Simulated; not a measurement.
`C/C=C\BN` + NH₃ → `C/C=C/N` + `BN`  (substitution at a C–B bond)

Gas-phase electronic energies from the program, PBE0-D4/def2-TZVP geometries. CCSD(T)/CBS adds triple-zeta CCSD(T) − MP2 to the extrapolated MP2 energy (def2 sets, frozen cores). This one scheme is used for every species. Double bonds are as drawn, so ΔE can hold a change between cis and trans. Functionals use def2-TZVPP. B3LYP here is the variant with VWN-RPA as its local correlation; programs differ in this. HSE06 is defined as in plane-wave codes. Each species was taken in one conformer, which may not be the lowest.

| level | ΔE (kcal/mol) | difference from CCSD(T)/CBS |
| --- | --- | --- |
| LDA (SPW92) | 12.6 | -3.5 |
| PBE-D4 | 13.8 | -2.3 |
| revPBE-D4 | 13.9 | -2.2 |
| BLYP-D4 | 13.9 | -2.2 |
| r2SCAN-D4 | 14.5 | -1.6 |
| B97M-V | 15.9 | -0.2 |
| PBE0-D4 | 14.2 | -1.9 |
| B3LYP-D4 | 14.2 | -1.9 |
| r2SCANh-D4 | 14.6 | -1.5 |
| r2SCAN0-D4 | 14.7 | -1.4 |
| HSE06-D4 | 14.2 | -1.9 |
| BHLYP-D4 | 14.6 | -1.5 |
| CAM-B3LYP-D4 | 13.6 | -2.5 |
| ωB97X-V | 13.7 | -2.4 |
| ωB97M-V | 14.6 | -1.5 |
| B2PLYP | 14.3 | -1.8 |
| PBE | 13.2 | -2.9 |
| revPBE | 13.0 | -3.1 |
| BLYP | 12.8 | -3.3 |
| PBE0 | 13.6 | -2.5 |
| B3LYP | 13.3 | -2.8 |
| r2SCANh | 14.4 | -1.7 |
| r2SCAN0 | 14.4 | -1.7 |
| BHLYP | 13.7 | -2.4 |
| CAM-B3LYP | 13.0 | -3.1 |
| LC-ωPBE | 13.0 | -3.1 |
| RPA@PBE/def2-TZVPP | 14.4 | -1.7 |
| HF/def2-SVP | 11.2 | -4.9 |
| MP2/def2-SVP | 12.0 | -4.1 |
| CCSD(T)/def2-SVP | 11.7 | -4.4 |
| HF/def2-TZVPP | 13.6 | -2.5 |
| MP2/def2-TZVPP | 15.9 | -0.2 |
| SCS-MP2/def2-TZVPP | 15.0 | -1.1 |
| CCSD/def2-TZVPP | 15.3 | -0.8 |
| CCSD(T)/def2-TZVPP | 15.6 | -0.5 |
| MP2/def2-QZVPP | 16.2 | 0.1 |
| SCS-MP2/def2-QZVPP | 15.4 | -0.7 |
| HF/CBS(def2) | 13.7 | -2.4 |
| MP2/CBS(def2) | 16.4 | 0.3 |
| CCSD/CBS(def2) | 15.9 | -0.2 |
| CCSD(T)/CBS | 16.1 | 0 |

Largest T1 diagnostic among the species: 0.012.

At CCSD(T), def2-SVP lies −4.4 kcal/mol from the extrapolated value and def2-TZVPP −0.5 kcal/mol. Leaving LDA and LC-ωPBE aside and taking each functional with its dispersion term where it has one, the values spread over 2.3 kcal/mol, from CAM-B3LYP-D4 to B97M-V.

CCSD(T)/CBS has its own doubt, a few kJ/mol and more with outer-core shells, so smaller differences from it don't rank the levels.

Wall-clock times of runs on species here (4 to 13 atoms): HSE06-D4/def2-TZVPP single point, 0.65 s on 2 threads; BHLYP-D4/def2-TZVPP single point (4 runs), 0.6 to 3.2 s each on 2 to 4 threads; B3LYP-D4/def2-TZVPP single point (4 runs), 0.8 to 4.6 s each on 2 to 4 threads; r2SCAN-D4/def2-TZVPP single point (4 runs), 1.1 to 6 s each on 2 to 4 threads; PBE0-D4/def2-TZVP relaxation (4 runs), 2.4 to 23 s each on 2 to 4 threads; PBE0-D4/def2-TZVP vibrational analysis (4 runs), 7.5 s to 3.4 min each on 2 to 4 threads. They ran on various AMD EPYC, Arm Neoverse and Intel Xeon processors (where recorded). Some hosts were shared, and the program was a development build.
